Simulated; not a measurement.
Values are calculated unless marked as measured or tabulated.
The mean radii <r> (bohr) of the occupied orbitals of an atom or ion are listed with their occupations. Code: a radial shooting solver on a logarithmic mesh with Libxc functionals. Model: Dirac Kohn-Sham, PBE, spin-unpolarised, spherical densities, point nucleus.

orbital  occ.      <r>
1s1/2       2  0.01119
2s1/2       2  0.04609
2p1/2       2  0.03659
2p3/2       4  0.04864
3s1/2       2   0.1211
3p1/2       2   0.1129
3p3/2       4   0.1344
3d3/2       4   0.1151
3d5/2       6   0.1211
4s1/2       2   0.2607
4p1/2       2   0.2574
4p3/2       4   0.2977
4d3/2       4   0.2904
4d5/2       6   0.3016
4f5/2       6   0.2826
4f7/2       8   0.2880
5s1/2       2   0.5250
5p1/2       2   0.5390
5p3/2       4   0.6224
5d3/2       4   0.6733
5d5/2       6   0.7009
6s1/2       2    1.137
6p1/2       2    1.247
6p3/2       4    1.492
5f5/2       6   0.9196
5f7/2       8   0.9465

Name the element and its charge. Open shells, if any, are shared by 2j + 1.

Answer. Z = 104, rutherfordium, charge +4: Rf4+ in [Rn] 5f14. The 1s radius gives Z: for a bare nucleus <r> = (2 gamma + 1)/(2Z) with gamma = sqrt(1 - (Z/c)^2), 0.01107 bohr for Z = 104, and screening makes it slightly larger (0.01119 here). The occupations add up to 100, and the charge is Z minus that.

Timing: the run behind this took 0.2 s of wall time on one thread (processor not recorded).
